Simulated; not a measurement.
The gradient vanishes at this geometry of [SnI3]−.

```xyz
4

Sn     0.0000     0.0000     0.0000
I      2.9955     0.0000     0.0000
I     -1.4977     2.5942     0.0000
I     -1.4977    -2.5942     0.0000
```
Charge -1, spin multiplicity 1.

Question: Is this stationary point a minimum or a saddle point for PBE-D3(BJ)/def2-TZVPD with def2 ECPs, restricted? Give the evidence from the Hessian.

Answer: First-order saddle, 68i cm⁻¹. Modes (cm⁻¹): 68i, 11, 11, 104, 134, 134. The lowest imaginary mode moves mainly Sn1. Stepping along it and relaxing lowers the energy by 0.61 eV: the bonds are kept, in a shape that is pyramidal, angles summing to 299° (that point against this one: I–Sn 2.89 against 3.00 Å; sorted bond angles differing by up to 20°), and the point group is then C3v (minimum). The finite-difference Hessian keeps the D3 coordination weights fixed.
